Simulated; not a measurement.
The numbers below are computed, except where a source is named.
The mean radii <r> (bohr) of the occupied orbitals of an atom or ion are listed with their occupations. Code: a radial shooting solver on a logarithmic mesh with Libxc functionals. Model: Dirac Kohn-Sham, XLYP, spin-unpolarised, spherical densities, point nucleus.

| orbital | occ. | <r> |
|---|---|---|
| 1s1/2 | 2 | 0.01528 |
| 2s1/2 | 2 | 0.06355 |
| 2p1/2 | 2 | 0.05195 |
| 2p3/2 | 4 | 0.06125 |
| 3s1/2 | 2 | 0.1652 |
| 3p1/2 | 2 | 0.1559 |
| 3p3/2 | 4 | 0.1728 |
| 3d3/2 | 4 | 0.1498 |
| 3d5/2 | 6 | 0.1548 |
| 4s1/2 | 2 | 0.3630 |
| 4p1/2 | 2 | 0.3632 |
| 4p3/2 | 4 | 0.3983 |
| 4d3/2 | 4 | 0.4000 |
| 4d5/2 | 6 | 0.4110 |
| 4f5/2 | 6 | 0.4148 |
| 4f7/2 | 8 | 0.4207 |
| 5s1/2 | 2 | 0.7885 |
| 5p1/2 | 2 | 0.8336 |
| 5p3/2 | 4 | 0.9184 |
| 5d3/2 | 4 | 1.088 |
| 5d5/2 | 6 | 1.122 |
| 6s1/2 | 2 | 1.805 |
| 7s1/2 | 2 | 3.739 |

Name the element and its charge. Open shells, if any, fill j = l - 1/2 first.

Answer. Z = 85, astatine, charge +3: At3+ in [Hg] 7s2. The 1s radius gives Z: for a bare nucleus <r> = (2 gamma + 1)/(2Z) with gamma = sqrt(1 - (Z/c)^2), 0.01511 bohr for Z = 85, and screening makes it slightly larger (0.01528 here). The occupations add up to 82, and the charge is Z minus that.

Cost: the run behind this took 0.21 s of wall time on one thread of Arm Neoverse V1. The host was shared, so the time is rough.
